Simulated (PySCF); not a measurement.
# Computed vibrations of ThH4

ThH4 (singlet). PySCF 2.14.0, RKS PBE0, Th Stuttgart RSC 1997 with ECP60, H def2-SVP; non-relativistic Hamiltonian with scalar-relativistic core potentials where named; density fitting; no spin-orbit coupling. Central differences of gradients.

```xyz
5

Th    0.0000    0.0000    0.0000
H     1.1907    1.1907    1.1907
H    -1.1907   -1.1907    1.1907
H     1.1907   -1.1907   -1.1907
H    -1.1907    1.1907   -1.1907
```

Run from Python with OMP_NUM_THREADS=2. Where DIIS fails, smearing, a level shift and second-order steps follow.
It took 11 s on 2 threads of Intel(R) Xeon(R) 6975P-C (Granite Rapids), with other jobs on the host.

(1) What are the harmonic wavenumbers and infrared intensities?

(2) Is this a minimum?

Answers

(1) Modes are labelled in Td; negative numbers are unstable modes, those under 60 cm⁻¹ near the noise; a finer grid moves soft modes by up to 10 cm⁻¹.
```json
{"cm⁻¹": "483", "km/mol": "251.0", "symmetry": "t2"}
{"cm⁻¹": "483", "km/mol": "251.0", "symmetry": "t2"}
{"cm⁻¹": "483", "km/mol": "251.0", "symmetry": "t2"}
{"cm⁻¹": "612", "km/mol": "0.0", "symmetry": "e"}
{"cm⁻¹": "612", "km/mol": "0.0", "symmetry": "e"}
{"cm⁻¹": "1486", "km/mol": "828.9", "symmetry": "t2"}
{"cm⁻¹": "1486", "km/mol": "828.9", "symmetry": "t2"}
{"cm⁻¹": "1486", "km/mol": "828.9", "symmetry": "t2"}
{"cm⁻¹": "1569", "km/mol": "0.0", "symmetry": "a1"}
```

(2) Yes. Ideal gas at 298.15 K and 1 bar: S = 247.9 J/(mol K), Cp = 59.1 J/(mol K), H − H(0 K) = 12.6 kJ/mol (rigid rotor, harmonic modes, spin degeneracy alone).
